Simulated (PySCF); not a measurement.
Start geometry of CF2(COOEt)2 (`CCOC(=O)C(F)(F)C(=O)OCC`) from a GFN2-xTB structure with every atom displaced at random (by about 0.01 Å) (Å):
```
atom  x, y, z in Å
C1     3.5490    1.3348    0.6646
C2     3.1920    0.0325   -0.0027
O3     1.8747   -0.3718    0.4410
C4     1.3708   -1.3745   -0.1836
O5     1.8007   -2.0255   -1.0857
C6    -0.0962   -1.5948    0.3666
F7    -0.1241   -1.4175    1.7155
F8    -0.4849   -2.8633    0.1416
C9    -1.0726   -0.5864   -0.2858
O10   -0.6869    0.3331   -0.9498
O11   -2.3188   -0.9215   -0.0316
C12   -3.3365   -0.0673   -0.5578
C13   -3.5542    1.1757    0.2954
H14    4.4983    1.6902    0.3526
H15    2.7919    2.1007    0.3785
H16    3.5159    1.2640    1.7486
H17    3.1768    0.1325   -1.0938
H18    3.9077   -0.7361    0.2791
H19   -4.2385   -0.7012   -0.5658
H20   -3.1003    0.2245   -1.5816
H21   -3.7515    0.8752    1.3216
H22   -4.3477    1.7344   -0.0837
H23   -2.6182    1.7858    0.2657
```

Q: What comes out of this run: PBE0-D3(BJ)/def2-SVP geometry optimisation, gas phase in PySCF?

A: 
```
atom  x, y, z in Å
C1     3.4205    1.4549    0.8268
C2     3.1251    0.2006    0.0498
O3     1.8464   -0.2879    0.4688
C4     1.3783   -1.3309   -0.1917
O5     1.9376   -1.9377   -1.0572
C6    -0.0452   -1.6689    0.2818
F7    -0.1511   -1.5403    1.6170
F8    -0.3308   -2.9353   -0.0459
C9    -1.0514   -0.7239   -0.3982
O10   -0.7182    0.1136   -1.1918
O11   -2.2776   -0.9780    0.0102
C12   -3.3276   -0.1623   -0.5308
C13   -3.4583    1.1357    0.2292
H14    4.3999    1.8571    0.5295
H15    2.6577    2.2229    0.6325
H16    3.4427    1.2536    1.9077
H17    3.0895    0.3799   -1.0362
H18    3.8761   -0.5860    0.2248
H19   -4.2304   -0.7806   -0.4401
H20   -3.1187    0.0170   -1.5957
H21   -3.6171    0.9486    1.3012
H22   -4.3184    1.7058   -0.1532
H23   -2.5581    1.7543    0.1046
```

The energy falls by 5.8 kcal/mol over 10 energy and gradient evaluations, the largest force component goes from 0.0535 to 4.3e-04 Eh/bohr, and the atoms move by 0.153 Å rms after alignment. The bond that changes most is C13–H22 (methyl carbon to methyl hydrogen), which lengthens by 0.058 Å. Bonds longer at the end by more than 0.005 Å: 9 of 22; shorter: 8. Among the angles that change most is O3–C4–O5, from 130.7° to 126.7°. Among the dihedrals that turn most is F8–C6–C9–O11, from 46° to 61°. Rotational constants go from 1230, 481.4, 409.0 to 1192, 492.3, 414.2 MHz. The orientation of the end geometry is arbitrary; only internal coordinates are fixed.

The run used 232 basis functions and 73 SCF cycles in all. Time: 3.1 min wall, 7.5 min CPU; peak memory 1.6 GiB. Hardware: an Intel Xeon Platinum 8488C with 2 threads, shared host with 96 logical CPUs at a one-minute load of 96.

Stationary, but not proved a minimum. One conformer, not necessarily the lowest.
